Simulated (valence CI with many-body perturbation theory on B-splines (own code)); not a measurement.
Results of a calculation; reference values are marked as such.
**Hyperfine factors and g values of Bh⁵⁶⁺**

Level of theory: valence CI with perturbative core correlation (CI+MBPT): five valence electrons over a frozen Dirac-Fock core [Kr] 4d10, radial functions for each j: 7 s, 7 p, 7 d, 7 f, 4 g, 2 h, with the one-electron correlation potential Σ1, the two-electron term Σ2, the three-electron term Σ3, Breit, model QED; selected CI, second order for the rest, scaled by the run's own slope (own B-spline code, finite nucleus).

No measured spectrum was set against this ion. As an estimate, large intervals hold to a few tenths of a per cent, small ones and those within an open d or f shell to about a per cent. Among the levels kept, up to 940 cm⁻¹ of a level comes from second order outside the variational space, and about a tenth of that is noise between levels of different J, which matters for small intervals. Only levels of the ground parity were solved; by the run's estimate the other parity begins above the list, which can be wrong where configurations are misplaced. The start configuration was taken from a lighter ion of the sequence.

A/g_I is the dipole constant over the nuclear g factor μ/I (μ in nuclear magnetons, uniformly magnetised nucleus), B/Q the quadrupole constant per barn. Both hold the static response of the core; the bare values leave it out. Large factors of s and p1/2 electrons are usually good to 5 to 10 %; those of open d and f shells near neutrality can be off by tens of per cent, and small factors of p3/2, d and f electrons come from cancelling terms and can be off by a factor of two or in sign, in half-filled shells by more. B is blank for J = 1/2, where it vanishes, and for nearly pure S terms. Energies count from the lowest level.

Levels are named by their leading jj configuration (3d3/2^4 stands for four electrons in 3d with j = 3/2), which in mixed levels can hold well under half, so a name can repeat and another be missing. Letters in brackets count levels of one name in rising energy.

| Level | E (eV) | g | A/g_I (MHz) | A/g_I bare | B/Q (MHz/b) | B/Q bare |
| --- | --- | --- | --- | --- | --- | --- |
| (4f5/2^5) J=5/2 | 0.000 | 0.773 | 24600 | 23800 | -25700 | -23300 |
| (4f5/2^4 4f7/2) J=7/2 [a] | 28.497 | 0.983 | 16700 | 17000 | -21300 | -19400 |
| (4f5/2^4 4f7/2) J=5/2 [a] | 30.148 | 0.908 | 20100 | 20100 | -15300 | -13700 |
| (4f5/2^4 4f7/2) J=3/2 [a] | 31.176 | 0.830 | 24000 | 23900 | -7780 | -6800 |
| (4f5/2^4 4f7/2) J=1/2 | 33.590 | -0.010 | 55100 | 50600 |  |  |
| (4f5/2^4 4f7/2) J=15/2 | 34.258 | 0.986 | 17600 | 18100 | 6340 | 5030 |
| (4f5/2^4 4f7/2) J=9/2 [a] | 35.595 | 0.999 | 16800 | 17300 | -8290 | -7690 |
| (4f5/2^4 4f7/2) J=11/2 [a] | 37.197 | 0.992 | 17300 | 17800 | -296 | -530 |
| (4f5/2^4 4f7/2) J=13/2 | 37.970 | 0.984 | 17700 | 18100 | -998 | -1310 |
| (4f5/2^4 4f7/2) J=7/2 [b] | 40.265 | 1.044 | 15300 | 16100 | 1920 | 1660 |
| (4f5/2^4 4f7/2) J=9/2 [b] | 43.359 | 1.049 | 15500 | 16300 | 17600 | 15700 |
| (4f5/2^4 4f7/2) J=5/2 [b] | 45.566 | 1.209 | 9650 | 11400 | 4850 | 4180 |
| (4f5/2^4 4f7/2) J=11/2 [b] | 47.198 | 1.074 | 15000 | 16100 | 34400 | 30600 |
| (4f5/2^4 4f7/2) J=3/2 [b] | 48.252 | 1.455 | -318 | 2500 | 14900 | 13200 |
| (4f5/2^4 4f7/2) J=7/2 [c] | 60.897 | 1.223 | 9540 | 11400 | 37900 | 33700 |
| (4f5/2^3 4f7/2^2) J=9/2 [a] | 60.972 | 1.044 | 14000 | 14500 | -17000 | -15500 |
| (4f5/2^3 4f7/2^2) J=5/2 [a] | 62.430 | 0.918 | 20100 | 20200 | -16900 | -15200 |
| (4f5/2^3 4f7/2^2) J=15/2 [a] | 63.476 | 1.048 | 15300 | 16100 | -3350 | -3520 |
| (4f5/2^3 4f7/2^2) J=7/2 [a] | 63.803 | 1.069 | 12900 | 13500 | -437 | -385 |
| (4f5/2^3 4f7/2^2) J=3/2 [a] | 64.067 | 0.774 | 24700 | 24000 | 461 | 292 |
| (4f5/2^3 4f7/2^2) J=11/2 [a] | 64.222 | 1.045 | 14700 | 15400 | -11400 | -10400 |
| (4f5/2^3 4f7/2^2) J=1/2 [a] | 64.487 | 0.174 | 52600 | 49900 |  |  |
| (4f5/2^3 4f7/2^2) J=13/2 [a] | 65.143 | 1.044 | 15200 | 15900 | -8010 | -7460 |
| (4f5/2^3 4f7/2^2) J=17/2 [a] | 65.585 | 1.016 | 16100 | 16700 | 15800 | 13800 |
| (4f5/2^3 4f7/2^2) J=5/2 [b] | 67.188 | 1.166 | 9320 | 10400 | 1340 | 1300 |
| (4f5/2^3 4f7/2^2) J=7/2 [b] | 68.175 | 0.975 | 18400 | 18900 | -2150 | -1960 |
| (4f5/2^3 4f7/2^2) J=9/2 [b] | 68.626 | 1.078 | 13600 | 14400 | 14100 | 12500 |
| (4f5/2^3 4f7/2^2) J=15/2 [b] | 69.470 | 1.002 | 16600 | 17100 | 3140 | 2770 |
| (4f5/2^3 4f7/2^2) J=21/2 | 69.717 | 1.024 | 16200 | 16900 | 32800 | 28900 |
| (4f5/2^3 4f7/2^2) J=19/2 | 69.736 | 1.022 | 16100 | 16700 | 24700 | 21800 |
| (4f5/2^3 4f7/2^2) J=3/2 [b] | 69.890 | 1.594 | -8870 | -5990 | 10300 | 9120 |
| (4f5/2^3 4f7/2^2) J=9/2 [c] | 70.097 | 1.034 | 15600 | 16200 | -535 | -541 |
| (4f5/2^3 4f7/2^2) J=17/2 [b] | 70.608 | 0.994 | 17200 | 17800 | -286 | -240 |
| (4f5/2^3 4f7/2^2) J=11/2 [b] | 70.766 | 1.001 | 17100 | 17600 | -1270 | -1220 |
| (4f5/2^3 4f7/2^2) J=13/2 [b] | 70.856 | 0.999 | 17400 | 18000 | 565 | 449 |
| (4f5/2^3 4f7/2^2) J=13/2 [c] | 71.700 | 1.009 | 16300 | 16800 | 339 | 313 |
| (4f5/2^3 4f7/2^2) J=9/2 [d] | 72.891 | 1.040 | 15800 | 16600 | 2290 | 1950 |
| (4f5/2^3 4f7/2^2) J=11/2 [c] | 72.927 | 1.126 | 12000 | 13100 | 28100 | 25000 |
| (4f5/2^3 4f7/2^2) J=5/2 [c] | 73.627 | 0.848 | 22900 | 22800 | 12300 | 10900 |
| (4f5/2^3 4f7/2^2) J=15/2 [c] | 74.917 | 1.060 | 14700 | 15500 | 9440 | 8000 |

Cost: the calculation behind this took 6.1 min on one thread of Intel Xeon at 2.3 GHz. The host was shared, so the time is rough.
